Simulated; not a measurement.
Values are calculated unless marked as measured or tabulated.
All-electron atom: Fl in [Rn] 5f14 6d9 7s2 7p3 (a chosen configuration; the ground configuration is not known). Level of theory: Dirac Kohn-Sham, PBE, spin-unpolarised, spherical densities, finite nucleus; open shells fill j = l - 1/2 first; Fermi nuclear charge, rms radius 6.1 fm (estimated from 0.836 A^(1/3) + 0.57 fm) (a radial shooting solver on a logarithmic mesh with Libxc functionals).

Normalised radial functions P(r) = r R(r) (large component), r in bohr:

```
   r/bohr * 5f7/2, o 6d5/2, + 7s1/2 (the largest magnitude, 1.36, reaches the edge; | marks zero, & curves that meet)
 0.002269                             & +
 0.002663                             & +
  0.00315                             & +
 0.003697                             & +
 0.004339                             &+
 0.005132                             &+
 0.006023                             &+
 0.007124                             &+
 0.008361                             &
  0.00989                             &
  0.01161                            +&
  0.01373                            +&
  0.01611                           + *o
  0.01906                           + *o
  0.02237                           + *o
  0.02646                           + * o
  0.03105                           + |*o
  0.03644                            +|* o
   0.0431                             +*  o
  0.05058                             |+* o
  0.05983                             | +* o
  0.07021                             |  + &
  0.08306                             |  +o  *
  0.09747                             | +o      *
   0.1153                             &           *
   0.1353                           & |             *
   0.1601                        o+   |               *
   0.1878                       o +   |              *
   0.2204                       o   + |           *
   0.2607                          o  |+    *
    0.306                           * |o   +
    0.362                  *          |    o+
   0.4248          *                  |   +    o
   0.5025    *                       +|        o
   0.5897  *                     +    |     o
   0.6975    *                +       o
   0.8186        *             &      |
   0.9683             *  o         +  |
    1.136            o     *          |   +
    1.344           o           *     |         +
    1.577            o             *  |              +
    1.851               o           * |               +
     2.19                  o         *|              +
     2.57                      o      *           +
     3.04                         o   *        +
    3.567                           o *     +
     4.22                            o*  +
    4.952                            o* +
    5.858                             &+
    6.874                             &
    8.132                             &
    9.543                             &
    11.29                             &
    13.25                             &
```

5f7/2: eigenvalue -95.991 eV, 1 radial node at r = 0.295 bohr, <r> = 0.682 bohr, 90 % of the charge inside 1.02 bohr. 6d5/2: eigenvalue -16.627 eV, 3 radial nodes at r = 0.118, 0.299, 0.696 bohr, <r> = 1.58 bohr, 90 % of the charge inside 2.35 bohr. 7s1/2: eigenvalue -15.993 eV, 6 radial nodes at r = 0.00968, 0.0431, 0.113, 0.243, 0.491, 1.04 bohr, <r> = 2.14 bohr, 90 % of the charge inside 3.10 bohr.

Timing: the run behind this needed 0.29 s of wall time on one thread (processor not recorded).
